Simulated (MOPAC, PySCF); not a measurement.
Al8O12, neutral singlet in the gas phase. The multiplicity was assumed; other spin states weren't computed. The geometry has Oh symmetry (within 0.05 Å) and had no frequency check at the DFT level, so a distortion to lower symmetry isn't ruled out.

Z-matrix (Å, degrees):
```
Al
O 1 1.7064
Al 2 1.7064 1 124.29
O 1 1.7064 2 118.37 3 77.40
O 3 1.7064 2 118.37 1 -77.40
Al 5 1.7064 3 124.28 2 77.41
O 6 1.7064 5 118.37 3 77.42
Al 7 1.7064 6 124.26 5 -77.41
O 8 1.7064 7 118.37 6 -77.43
Al 9 1.7064 8 124.28 7 77.41
O 10 1.7064 9 118.37 8 -77.41
Al 4 1.7064 1 124.28 2 -77.42
O 8 1.7064 9 118.37 10 -77.44
Al 13 1.7064 8 124.26 9 77.42
O 14 1.7064 13 118.37 8 -77.39
Al 15 1.7064 14 124.31 13 77.41
O 16 1.7064 15 118.37 14 -77.42
O 6 1.7064 5 118.37 3 -77.44
O 1 1.7064 2 118.37 3 -77.46
O 3 1.7064 2 118.37 1 77.46
```
Charge 0, spin multiplicity 1.

All levels are single points at this geometry (PBE0-D3(BJ)/def2-SVP); Pople sets use spherical d functions. Orbital energies aren't observables, and empty levels follow the basis.

| level | HOMO (eV) | LUMO (eV) | gap (eV) | dipole (D) | vertical IE, Delta-SCF (eV) |
|---|---|---|---|---|---|
| B3LYP-D3(BJ)/def2-SVP in PySCF | -7.57 | -2.61 | 4.96 | 0.00 | 9.13 |
| CAM-B3LYP-D3(BJ)/def2-SVP in PySCF | -9.30 | -1.51 | 7.79 | 0.00 | 9.95 |
| PBE-D3(BJ)/def2-SVP in PySCF | -6.23 | -3.16 | 3.07 | 0.00 | 8.26 |
| HF/6-31G* in PySCF | -11.99 | 0.68 | 12.67 | 0.00 | 11.48 |
| PM3 in MOPAC | -9.78 | -1.66 | 8.12 | 0.00 | – |
| PM6 in MOPAC | -9.35 | 1.03 | 10.38 | 0.00 | – |
